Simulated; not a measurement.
**One step, two centres**

1,2-elimination, with the central atom changed down its group and all else kept; in the first member these bonds form or tighten: C–H; these break or loosen: B–C, H–S.

Gas-phase electronic energies, without zero-point energy, by CCSD(T) at an estimated basis limit (MP2 extrapolated from triple and quadruple zeta, plus CCSD(T) − MP2 in triple zeta); the program, def2-TZVPP and QZVPP, frozen cores, on PBE0-D4/def2-TZVP structures. Extrapolation: Hartree–Fock as exp(−7.88 √X), correlation as X^−2.97. All energies, in eV, count from the reactant; the end structure is reached by relaxing down from the saddle. Brackets give SMILES, or, where every atom is bracketed, only which atoms are joined. Steps whose reference was doubtful or whose search ended elsewhere are left out.

| reactants | products | saddle | end structure | saddle by PBE-D4/TZ |
| --- | --- | --- | --- | --- |
| C₂H₇BS ([CH3][CH2][BH][SH]) | BHS ([BH][S]) + C₂H₆ (CC) | ? | 0.473 | 1.999 |
| C₂H₇AlS ([CH3][CH2][AlH][SH]) | AlHS ([AlH][S]) + C₂H₆ (CC) | 1.927 | 0.780 | 1.577 |

Question: What is the height of the saddle for C₂H₇BS ([CH3][CH2][BH][SH])? (Judge from chemistry; the value comes from the calculation.)

Answer: By the calculation: 2.310 eV relative to the reactant, the higher of the two.

Question: How do the PBE-D4 saddles lie against the coupled-cluster estimate?

Answer: Both lower, by 0.311 to 0.350 eV.

The T1 diagnostic stays at or below 0.016.

For scale, one of the runs: CCSD(T)/def2-TZVPP, 244 basis functions, launched by `dft run in.yaml --threads 4 --pin off --events-out ev --progress --plain --max-ram 9574MiB`. The run took 98 s on 4 CPU threads of an Intel Xeon (shared host), with 4.5 GiB of host memory at its peak.
